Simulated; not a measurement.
Reactions of CH6BNS, SMILES `BSCN`.

Program: an electronic-structure code. Geometries: PBE0-D4/def2-TZVP. ΔE: electronic, gas phase. CCSD(T)/CBS is the MP2 limit (def2-TZVPP, def2-QZVPP) plus CCSD(T) − MP2 in def2-TZVPP, frozen cores. This one scheme is used for every species. For Ge outer-core shells are correlated without core-valence functions, which leaves a few kJ/mol of doubt a bond. Scalar relativity is left out up to krypton. Each species was taken in one conformer, which may not be the lowest.

(1) Order these by ΔE at CCSD(T)/CBS, lowest first. (An estimate is asked.)
A. `BSCN` + `BS` → `BSB` + `NCS`
B. `BSCN` + `C1N[SiH2]1` → `BN1C[SiH2]1` + `NCS`
C. `BSCN` + `[SiH3]O[SiH2][SiH3]` → `B[SiH]([SiH3])O[SiH3]` + `NCS`
D. `BSCN` + `C[NH][GeH3]` → `B[N](C)[GeH3]` + `NCS`
E. `BSCN` + `[SH][GeH3]` → `NC[S][GeH3]` + `BS`
F. `BSCN` + H–F → `NCF` + `BS`
G. `BSCN` + `O[Si](O)(O)O` → `BO[Si](O)(O)O` + `NCS`

Largest T1 diagnostic: 0.015, for `BS`.

## Answers

(1) D (-51.1 kJ/mol), B (-35.9 kJ/mol), G (-21.4 kJ/mol), E (-5.0 kJ/mol), F (+4.5 kJ/mol), A (+39.2 kJ/mol), C (+125.9 kJ/mol).

Wall-clock times of runs on species here: PBE0-D4/def2-TZVP vibrational analysis (15 runs), 1.2 s to 4.1 min each. They ran on 2 to 4 threads of various AMD EPYC, Arm Neoverse and Intel Xeon processors (where recorded), plus one NVIDIA H100 GPU for one of the runs. Some shared hosts and GPUs; development build.
